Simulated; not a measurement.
Consider the formal hydrolysis of a C–Ge bond: `N=[C](N)[GeH3]` + H₂O → `N=C(N)O` + GeH₄.

Gas-phase electronic energies from the program, PBE0-D4/def2-TZVP geometries. CCSD(T)/CBS adds triple-zeta CCSD(T) − MP2 to the extrapolated MP2 energy (def2 sets, frozen cores). This one scheme is used for every species. DFT in def2-TZVPP. B3LYP here is the variant with VWN-RPA as its local correlation; programs differ in this. For Ge outer-core shells are correlated without core-valence functions, which leaves a few kJ/mol of doubt a bond. Scalar relativity is left out up to krypton. Each species was taken in one conformer, which may not be the lowest.

`N=[C](N)[GeH3]`:

Cartesian coordinates in Å:
```
N -1.130 0.982 0.868
C -0.459 0.071 0.287
N -0.786 -1.253 0.170
Ge 1.181 0.670 -0.633
H -1.983 0.620 1.305
H -1.544 -1.617 0.726
H -0.081 -1.914 -0.103
H 1.967 1.595 0.299
H 0.795 1.405 -1.922
H 2.041 -0.559 -0.998
```

H₂O:

Cartesian coordinates in Å:
```
O 0.078 0.218 0.313
H 0.222 -0.725 0.207
H -0.300 0.507 -0.520
```

`N=C(N)O`:

Z-matrix (Å, degrees):
```
C
N 1 1.363
O 1 1.359 2 109.6
N 1 1.268 2 122.3 3 178.4
H 2 1.004 1 117.1 3 24.2
H 2 1.004 1 114.8 3 167.0
H 3 0.961 1 108.5 2 -180.0
H 4 1.014 1 112.8 2 -175.5
```

GeH₄:

```xyz
5

Ge    0.000    0.000    0.000
H     0.973    0.642    0.997
H    -1.229   -0.527    0.752
H     0.697   -1.163   -0.718
H    -0.442    1.047   -1.031
```

```csv
level,ΔE (kJ/mol)
PBE-D4,-11.7
B2PLYP,-12.8
PBE,-15.5
PBE0,-19.4
B3LYP,-18.5
CCSD(T)/def2-TZVPP,-6.1
MP2/CBS(def2),4.8
CCSD/CBS(def2),-3.4
```

Q: What does CCSD(T)/CBS give? (An estimate is asked.)

A: The calculation gave: -0.3 kJ/mol. The listed levels differ from it by -11.4, -12.5, -15.2, -19.1, -18.2, -5.8, 5.1, -3.1 kJ/mol.

Largest T1 diagnostic among the species: 0.013.

From PBE to PBE0 (25 % exact exchange), in def2-TZVPP and without D4, ΔE moves by −3.9 kJ/mol. In def2-TZVPP, CCSD(T) changes the Hartree–Fock value by +28.4 kJ/mol (the triples alone add +3.1 kJ/mol) and MP2 changes it by +33.5 kJ/mol.

CCSD(T)/CBS has its own doubt, a few kJ/mol and more with outer-core shells, so smaller differences from it don't rank the levels.

Wall-clock times of runs on species here (3 to 10 atoms): PBE0-D4/def2-TZVPP single point (4 runs), 0.2 to 2.6 s each on 2 to 4 threads; PBE-D4/def2-TZVPP single point (4 runs), 0.25 to 2.2 s each on 2 to 4 threads; PBE0-D4/def2-TZVP relaxation (4 runs), 0.8 to 34 s each on 2 to 4 threads; PBE0-D4/def2-TZVP vibrational analysis (3 runs), 0.8 to 64 s each on 2 threads; CCSD(T)/def2-TZVPP single point (4 runs), 0.3 s to 2 min each on 2 to 4 threads. They ran on Arm Neoverse V1 or Arm Neoverse V2 (where recorded). Some hosts were shared, and the program was a development build.
